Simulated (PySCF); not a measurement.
Relativistic effects on the NMR shieldings of `COCC[TeH]`, C3H8OTe

Structure with atom numbers: `[CH3:1][O:2][CH2:3][CH2:4][TeH:5]`. Each H is labelled by its parent atom.

[PySCF 2.14.0: GIAO shieldings; PBE0/pcJ-1 (dyall-v2z on Te), no solvent, finite nuclei, PBE0-D3(BJ)/def2-SVP geometry]

Equivalent atoms are averaged.

Isotropic shieldings, without relativity:
```tsv
atoms	σ (ppm)
Te5	3266
O2	316.8
C1	129.5
C3	112.0
C4	170.1
H(C1)	28.23
H(C3)	27.81
H(C4)	29.15
H(Te5)	28.27
```

(1) How do these values change with scalar relativity and with spin–orbit coupling?

(2) How much does spin–orbit coupling lower the total energy, and what happens to the HOMO–LUMO gap?

Answers

(1) 
```tsv
atoms	place against the nearest atom past Zn	scalar change	spin change	σ, full (ppm)
Te5	itself	-75	+1127	4318
O2	3 bonds away	-0.4	+1.8	318.2
C1	4 bonds away	-0.1	+1.2	130.6
C3	2 bonds away	-0.3	+0.3	112.0
C4	bonded	-3.8	+22.2	188.4
H(C1)	5 bonds away	0.00	+0.06	28.29
H(C3)	3 bonds away	-0.02	+0.12	27.91
H(C4)	2 bonds away	-0.08	-0.50	28.57
H(Te5)	bonded	-0.11	+8.16	36.31
```

Scalar change: spin-free X2C less non-relativistic. Spin change: spin–orbit X2C less spin-free X2C; at a heavy nucleus it also holds the spin-dependent field terms, which shield all compounds of the element alike (a few ppm at F already). Among H and C the largest spin change is at C4 (bonded): shielded by 22.2 ppm, so its chemical shift falls against a spin-free estimate.

(2) With screened-nuclear spin–orbit coupling the energy falls by 29.6 eV, nearly all of it in the cores of the heavy atoms; the gap stays at 5.57 eV.

Cost: 3 timed runs behind this (PBE0/pcJ-1 Te:dyall-v2z NMR shielding; inputs of 13 atoms) took 85 s to 4.6 min of wall time each, on one thread of Arm Neoverse V2. The hosts were shared with other jobs.
